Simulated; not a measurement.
Values are calculated unless marked as measured or tabulated.
Species: Md LXXXIX. Configuration: [Ne] 3s2 3p1 (the NIST ground configuration). Level of theory: scalar-relativistic Kohn-Sham, r2SCAN, spin-polarised, spherical densities, finite nucleus; open shells are filled with parallel spins first; meta-GGA in the generalised Kohn-Sham scheme; Fermi nuclear charge, rms radius 5.89 fm (estimated from 0.836 A^(1/3) + 0.57 fm) (a radial shooting solver on a logarithmic mesh with Libxc functionals).

Unscreened Slater integrals over Kohn-Sham orbitals (eV). They are taken over the spin-up orbitals. Empty in this configuration: 3d.

F0(3p,3p): 198.35
F2(3p,3p): 98.179
F0(3p,3s): 200.58
G1(3p,3s): 130.16
F0(3p,2p): 262.86
F2(3p,2p): 68.840
G0(3p,2p): 28.206
G2(3p,2p): 31.237
F0(3p,2s): 259.22
G1(3p,2s): 22.910
F0(3p,3d): 206.84
F2(3p,3d): 98.902
G1(3p,3d): 103.74
G3(3p,3d): 70.175
F0(3s,3s): 203.43
F0(3s,2p): 264.45
G1(3s,2p): 28.971
F0(3s,2s): 262.85
G0(3s,2s): 23.704
F0(3s,3d): 210.18
G2(3s,3d): 87.435
F0(2p,2p): 530.18
F2(2p,2p): 248.18
F0(2p,2s): 512.76
G1(2p,2s): 301.39
F0(2p,3d): 279.82
F2(2p,3d): 86.866
G1(2p,3d): 83.437
G3(2p,3d): 48.044
F0(2s,2s): 504.50
F0(2s,3d): 279.07
G2(2s,3d): 66.632
F0(3d,3d): 222.46
F2(3d,3d): 115.72
F4(3d,3d): 75.056

Derived for the open shells (J is the average intra-shell exchange parameter used in DFT+U). 3p: J = F2/5 = 19.64 eV.

The calculation behind this took 0.24 s on one thread (processor not recorded).
